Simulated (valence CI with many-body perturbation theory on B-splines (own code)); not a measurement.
## Rg8+: electric-dipole lines

Calculated by valence CI with perturbative core correlation (CI+MBPT): three valence electrons over a frozen Dirac-Fock core [Rn] 5f14, radial functions for each j: 7 s, 7 p, 8 d, 6 f, 4 g, 1 h, with the one-electron correlation potential Σ1 (screened to all orders), the two-electron term Σ2, the three-electron term Σ3, Breit, model QED; selected single and double excitations, second order for the rest (own B-spline code, finite nucleus).

No measured spectrum was set against this ion. As an estimate, terms of the open shell hold to 2 to 4 % of their energy, and close levels can change places; different configurations can be misplaced against each other by 1,000 to 8,000 cm⁻¹. The list stops below the first excitations out of the core. The start configuration was taken from a lighter ion of the sequence.

Lines 51 to 100 of 267 in falling wavelength, among levels below 36.683 eV, chosen from the strongest by gf and those to the six lowest levels. Wavelengths and rates use the calculated energies, so an error of 2000 cm⁻¹ moves a line at 143.2 nm by 2.9 % and its rate by three times that or more. Electric multipoles are in the length gauge, E1 and E2 with the static RPA response of the core. Weak lines are less certain than strong ones. Lines between different terms over intervals too small for the method are left out, as are lines whose strength nearly cancels. The highest levels of a list are the least certain.

Levels are named by their leading jj configuration (3d3/2^4 stands for four electrons in 3d with j = 3/2), which in mixed levels can hold well under half, so a name can repeat and another be missing. Letters in brackets count levels of one name in rising energy.

```
λ vac (nm)                          Upper                       Lower   A (s⁻¹)  S (a.u.)
     143.2  (6d3/2 6d5/2 7p1/2) J=7/2 [b]          (6d5/2^2 7s) J=7/2  2.11e+06  2.44e-02
     141.5          (6d3/2^2 7p1/2) J=1/2  (6d3/2 6d5/2 7s) J=3/2 [b]  6.21e+05  1.74e-03
     139.6          (6d3/2^2 7p1/2) J=3/2  (6d3/2 6d5/2 7s) J=5/2 [a]  1.02e+07  5.45e-02
     137.8  (6d3/2 6d5/2 7p1/2) J=7/2 [b]          (6d5/2^2 7s) J=5/2  3.21e+05  3.32e-03
     137.3             (6d5/2 7s^2) J=5/2       (6d3/2^2 7p1/2) J=5/2  4.02e+03  3.08e-05
     136.3  (6d3/2 6d5/2 7p1/2) J=3/2 [b]          (6d5/2^2 7s) J=5/2  1.71e+06  8.55e-03
     132.8      (6d3/2 6d5/2 7p1/2) J=9/2          (6d5/2^2 7s) J=9/2  9.49e+06  1.10e-01
     125.6  (6d3/2 6d5/2 7p1/2) J=7/2 [b]          (6d5/2^2 7s) J=9/2  3.13e+06  2.44e-02
     123.8          (6d3/2^2 7p1/2) J=1/2  (6d3/2 6d5/2 7s) J=3/2 [a]  3.52e+05  6.59e-04
     118.9  (6d3/2 6d5/2 7p1/2) J=7/2 [a]  (6d3/2 6d5/2 7s) J=7/2 [b]  8.55e+05  5.68e-03
     117.6  (6d3/2 6d5/2 7p1/2) J=5/2 [a]  (6d3/2 6d5/2 7s) J=7/2 [b]  2.80e+07  1.35e-01
     117.0  (6d3/2 6d5/2 7p1/2) J=5/2 [a]  (6d3/2 6d5/2 7s) J=3/2 [b]  6.13e+07  2.91e-01
     116.4  (6d3/2 6d5/2 7p1/2) J=3/2 [a]      (6d3/2 6d5/2 7s) J=1/2  7.82e+07  2.44e-01
     114.1          (6d3/2^2 7p1/2) J=3/2          (6d3/2^2 7s) J=1/2  3.23e+06  9.47e-03
     113.4      (6d3/2 6d5/2 7p1/2) J=1/2      (6d3/2 6d5/2 7s) J=1/2  1.29e+08  1.85e-01
     112.5          (6d3/2^2 7p1/2) J=5/2             (6d5/2^3) J=5/2  5.48e+05  2.31e-03
     110.7  (6d3/2 6d5/2 7p1/2) J=7/2 [a]  (6d3/2 6d5/2 7s) J=5/2 [b]  1.67e+08  8.96e-01
     109.6  (6d3/2 6d5/2 7p1/2) J=5/2 [a]  (6d3/2 6d5/2 7s) J=5/2 [b]  5.08e+06  1.98e-02
     108.8  (6d3/2 6d5/2 7p1/2) J=7/2 [a]      (6d3/2 6d5/2 7s) J=9/2  2.91e+07  1.48e-01
     108.5  (6d3/2 6d5/2 7p1/2) J=3/2 [a]  (6d3/2 6d5/2 7s) J=3/2 [b]  3.51e+07  8.84e-02
     106.3          (6d3/2^2 7p1/2) J=5/2          (6d3/2^2 7s) J=5/2  5.09e+08  1.81e+00
     105.9      (6d3/2 6d5/2 7p1/2) J=1/2  (6d3/2 6d5/2 7s) J=3/2 [b]  3.41e+08  4.00e-01
     105.1  (6d3/2 6d5/2 7p1/2) J=3/2 [b]      (6d3/2 6d5/2 7s) J=1/2  3.31e+08  7.59e-01
     104.6  (6d3/2 6d5/2 7p1/2) J=5/2 [a]  (6d3/2 6d5/2 7s) J=3/2 [a]  2.24e+07  7.59e-02
     104.4      (6d3/2 6d5/2 7p1/2) J=9/2  (6d3/2 6d5/2 7s) J=7/2 [b]  6.25e+08  3.51e+00
     103.7          (6d5/2^2 7p1/2) J=7/2          (6d5/2^2 7s) J=7/2  3.64e+08  1.60e+00
     103.5  (6d3/2 6d5/2 7p1/2) J=5/2 [b]  (6d3/2 6d5/2 7s) J=7/2 [b]  7.78e+05  2.55e-03
     103.0  (6d3/2 6d5/2 7p1/2) J=5/2 [b]  (6d3/2 6d5/2 7s) J=3/2 [b]  3.43e+08  1.11e+00
     102.8          (6d3/2^2 7p1/2) J=5/2             (6d5/2^3) J=3/2  5.21e+07  1.67e-01
     102.1  (6d3/2 6d5/2 7p1/2) J=3/2 [a]  (6d3/2 6d5/2 7s) J=5/2 [b]  5.95e+08  1.25e+00
     101.3          (6d3/2^2 7p1/2) J=3/2             (6d5/2^3) J=5/2  1.17e+06  2.41e-03
     100.9          (6d5/2^2 7p1/2) J=9/2          (6d5/2^2 7s) J=7/2  7.11e+08  3.60e+00
     100.8          (6d5/2^2 7p1/2) J=7/2          (6d5/2^2 7s) J=5/2  5.17e+06  2.09e-02
     100.8  (6d3/2 6d5/2 7p1/2) J=7/2 [a]  (6d3/2 6d5/2 7s) J=5/2 [a]  4.55e+08  1.84e+00
     99.86  (6d3/2 6d5/2 7p1/2) J=5/2 [a]  (6d3/2 6d5/2 7s) J=5/2 [a]  4.21e+08  1.24e+00
     99.84  (6d3/2 6d5/2 7p1/2) J=7/2 [b]  (6d3/2 6d5/2 7s) J=7/2 [b]  4.89e+08  1.92e+00
     99.50          (6d3/2^2 7p1/2) J=5/2          (6d3/2^2 7s) J=3/2  8.12e+08  2.37e+00
     98.67          (6d3/2^2 7p1/2) J=1/2          (6d3/2^2 7s) J=1/2  1.48e+09  1.40e+00
     98.60  (6d3/2 6d5/2 7p1/2) J=3/2 [b]  (6d3/2 6d5/2 7s) J=3/2 [b]  3.36e+08  6.35e-01
     97.73  (6d3/2 6d5/2 7p1/2) J=3/2 [a]  (6d3/2 6d5/2 7s) J=3/2 [a]  3.59e+08  6.62e-01
     97.20  (6d3/2 6d5/2 7p1/2) J=5/2 [b]  (6d3/2 6d5/2 7s) J=5/2 [b]  5.39e+08  1.47e+00
     96.49      (6d3/2 6d5/2 7p1/2) J=9/2      (6d3/2 6d5/2 7s) J=9/2  7.82e+08  3.47e+00
     96.27          (6d3/2^2 7p1/2) J=3/2          (6d3/2^2 7s) J=5/2  1.21e+09  2.13e+00
     95.61      (6d3/2 6d5/2 7p1/2) J=1/2  (6d3/2 6d5/2 7s) J=3/2 [a]  1.01e+09  8.70e-01
     95.59  (6d3/2 6d5/2 7p1/2) J=7/2 [a]  (6d3/2 6d5/2 7s) J=7/2 [a]  7.69e+08  2.65e+00
     94.76  (6d3/2 6d5/2 7p1/2) J=5/2 [a]  (6d3/2 6d5/2 7s) J=7/2 [a]  1.05e+09  2.65e+00
     94.11          (6d5/2^2 7p1/2) J=7/2          (6d5/2^2 7s) J=9/2  1.26e+09  4.16e+00
     93.97  (6d3/2 6d5/2 7p1/2) J=7/2 [b]  (6d3/2 6d5/2 7s) J=5/2 [b]  2.42e+06  7.94e-03
     93.59  (6d3/2 6d5/2 7p1/2) J=3/2 [a]  (6d3/2 6d5/2 7s) J=5/2 [a]  4.20e+08  6.80e-01
     93.37          (6d3/2^2 7p1/2) J=3/2             (6d5/2^3) J=3/2  1.69e+07  2.71e-02
```

Timing: the calculation behind this took 82 s of wall time on one thread of Arm Neoverse V1. The host was shared, so the time is rough.
